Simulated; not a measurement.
Series YX3: PBE0-D4/def2-TZVP single points on relaxed structures, gas phase. Core potentials for Y, no spin–orbit coupling. The structures are stationary points that may keep the symmetry of their start. Remarks come from the PBE and PBE0 runs and from stability tests at other levels; not every state was tested. HOMO above LUMO (over both spins in singlets and doublets, within one spin in higher multiplets; at PBE or PBE0), or a gap under 0.15 eV within one spin, warns that the state may not be the lowest or that an electron is smeared out.

Estimate the order by vertical IE (eV), lowest first.
A. YMe3 (C3H9Y) (singlet)
B. YBr3 (singlet)
C. YCl3 (singlet)

A (8.19), B (10.24), C (11.00).

In full:

```json
{"species": "YBr3", "atoms": "4", "state": "singlet", "geometry": "r2SCAN-D4/def2-SVP", "HOMO (eV)": "-8.51", "LUMO (eV)": "-2.98", "gap (eV)": "5.53", "vertical IE (eV)": "10.24", "vertical triplet (eV)": "4.25", "point group (within 0.1 Å)": "D3h", "remarks": "gap within one spin near zero at PBE or PBE0 (triplet)"}
{"species": "YCl3", "atoms": "4", "state": "singlet", "geometry": "PBE-D4/def2-SVP", "HOMO (eV)": "-9.13", "LUMO (eV)": "-2.93", "gap (eV)": "6.20", "vertical IE (eV)": "11.00", "vertical triplet (eV)": "4.88", "point group (within 0.1 Å)": "D3h", "remarks": "gap within one spin near zero at PBE or PBE0 (triplet)"}
{"species": "YMe3 (C3H9Y)", "atoms": "13", "state": "singlet", "geometry": "PBE-D4/def2-SVP", "HOMO (eV)": "-6.34", "LUMO (eV)": "-1.75", "gap (eV)": "4.59", "vertical IE (eV)": "8.19", "vertical triplet (eV)": "3.19", "point group (within 0.1 Å)": "C3", "remarks": "gap within one spin near zero at PBE or PBE0 (+1 doublet), HOMO above LUMO (+1 doublet), gap within one spin near zero at PBE or PBE0 (triplet), HOMO above LUMO (triplet)"}
```

The gap (eV) runs from 4.59 (YMe3) to 6.20 (YCl3). The vertical IE (eV) runs from 8.19 (YMe3) to 11.00 (YCl3). The vertical triplet (eV) runs from 3.19 (YMe3) to 4.88 (YCl3).

Wall time of the runs, where recorded: PBE0-D4/def2-TZVP single point (9 runs, 4 to 13 atoms), 3.2 to 13 s each; PBE-D4/def2-SVP relaxation (2 runs, 4 to 13 atoms), 8 to 13 s each; r2SCAN-D4/def2-SVP relaxation (4 atoms), 17 s. They ran on 4 threads of Arm Neoverse V1 or Arm Neoverse V2. Launch command: `dft run in.yaml --threads 4 --pin off --events-out ev --progress --plain --max-ram 3916MiB`. This isn't a like-for-like benchmark. The hosts were shared with other jobs. The program was a development build.
